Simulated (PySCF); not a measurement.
## Finite-field polarisability of Cl⁺ (chlorine, charge +1)

[Ne] 3s2 3p4, high-spin 3P determinant. Computed with PySCF 2.14 in dyall-av3z, with scalar relativity by spin-free X2C-1e. Frozen: [Ne]. Energy changes in a uniform field (μhartree):

```
axis  F (au)        HF       MP2      CCSD   CCSD(T)
   x  0.0049  -100.636  -100.119   -99.627   -99.715
   x  0.0098  -402.593  -400.528  -398.566  -398.919
   y  0.0048   -99.994  -100.802  -100.603  -100.837
   y  0.0096  -400.086  -403.326  -402.529  -403.466
```

By symmetry the remaining axis equals x.

Derive α along x at CCSD(T) from the two fields.

With ΔE = −αF²/2 − γF⁴/24, α = −(16 ΔE(F) − ΔE(2F))/(6F²) = 8.306 bohr³.

And the mean polarisability at each level?

The components xx, yy, zz at CCSD(T) are 8.306, 8.752, 8.306, the third axis being equal by symmetry to one of the two computed. Means: HF 8.481, MP2 8.476, CCSD 8.443, CCSD(T) 8.455 bohr³.
